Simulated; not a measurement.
Input:
A basis named .json is the Basis Set Exchange file of that set.

Input:
```yaml
crystal:
  periodic: [false, false, false]
  atoms:
    - {symbol: Li, position_ang: [0.00000000, -0.00000000, -0.00000000]}
    - {symbol: O, position_ang: [1.62138258, -0.35168834, -1.00715291]}
    - {symbol: H, position_ang: [1.84200744, 0.04420976, -1.85788492]}
    - {symbol: H, position_ang: [2.38671291, -0.87454611, -0.74322500]}
    - {symbol: O, position_ang: [0.50523714, 0.34040707, 1.84276466]}
    - {symbol: H, position_ang: [1.25028902, 0.85525258, 2.17231057]}
    - {symbol: H, position_ang: [0.08407371, -0.05442721, 2.61469914]}
    - {symbol: O, position_ang: [-0.92972264, 1.53596501, -0.73712308]}
    - {symbol: H, position_ang: [-1.49500445, 1.57421502, -1.51671408]}
    - {symbol: H, position_ang: [-0.97003550, 2.40790793, -0.32816586]}
    - {symbol: O, position_ang: [-1.19689708, -1.52468374, -0.09848867]}
    - {symbol: H, position_ang: [-2.14199749, -1.55492149, 0.08762851]}
    - {symbol: H, position_ang: [-0.95604565, -2.39769047, -0.42864836]}
basis:
  gaussian:
    orbitals: def2-TZVPPD.json
    fitting: {mean_field: def2-universal-jkfit, correlation: def2-TZVPPD-RIFIT.json}
magnetization: {spin_polarized: true, initial_magnetization: 1}
correlation: {method: mp2, electrons: outside_noble_gas}
```

What final total energy does it print?

-312.81130 Eh (RI-MP2/def2-TZVPPD). The basis has 318 functions.

This state (charge 0, doublet) is run at the relaxed geometry of the species with charge 1 and multiplicity 1.
